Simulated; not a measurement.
The gradient vanishes at this geometry of C5H6 (point group Cs).

```xyz
11

C     -1.3385    -0.0786     0.4906
C      1.9084    -0.7797     0.0221
C      2.3291     0.1935    -0.8991
C      1.0089     0.0974    -0.4006
C     -0.3527     0.6453    -0.4098
H     -1.0115    -0.0493     1.5319
H     -2.3269     0.3808     0.4340
H     -1.4361    -1.1268     0.2007
H      2.1785    -1.6333     0.6268
H     -0.2708     1.7054    -0.1436
H     -0.6884     0.6454    -1.4532
```
Charge 0, spin multiplicity 1.

Task: Minimum or saddle, according to PBE0-D3(BJ)/def2-TZVP, restricted?

Result: Minimum. Harmonic wavenumbers (cm⁻¹): 62, 192, 208, 392, 474, 745, 752, 912, 925, 1020, 1086, 1088, 1177, 1280, 1329, 1370, 1412, 1436, 1490, 1493, 1793, 3048, 3058, 3078, 3134, 3137, 3250. The finite-difference Hessian keeps the D3 coordination weights fixed. Another start of this set ends 156.8 kJ/mol lower at this level (C=C=CC=C; Cs).
